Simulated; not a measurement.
Ra32+, configuration [Ar] 3d10 4s2 4p5 4d10 4f10 5s1 (not the ground configuration).

Method: scalar-relativistic Kohn-Sham, BLYP, spin-unpolarised, spherical densities, finite nucleus; Fermi nuclear charge, rms radius 5.7211 fm; computed with a radial shooting solver on a logarithmic mesh with Libxc functionals.

Energy parts (eV):
| part | energy |
|---|---|
| total | -664653.42 |
| kinetic | 769585.03 |
| electron-nucleus | -1611209.54 |
| Hartree | 187699.53 |
| exchange-correlation | -10728.44 |

Orbitals (lengths in bohr, moments of r in powers of bohr; <r^-3> diverges for s and p1/2):
orbital,occ.,eigenvalue (eV),<r^-3>
1s,2,-105222.7,-
2s,2,-20217.50,-
2p,6,-17215.65,39450
3s,2,-5802.637,-
3p,6,-4957.552,9461
3d,10,-4175.571,1093
4s,2,-2156.149,-
4p,5,-1869.904,2615
4d,10,-1568.612,282.2
4f,10,-1252.294,65.56
5s,1,-1076.630,-
5p,0,-965.6875,901.7
6s,0,-658.7799,-

The highest occupied level is 5s at -1076.6 eV. The electron density at the nucleus is 4.85e+06 e/bohr^3 (large components only). The density falls to 0.001 e/bohr^3 at r = 1.28 bohr. Summed over all electrons, <r^2> = 4.849 bohr^2, which gives a Langevin (diamagnetic) susceptibility term of -3.84 x 10^-6 cm^3/mol.

The calculation behind this took 0.17 s of wall time on one thread (processor not recorded).
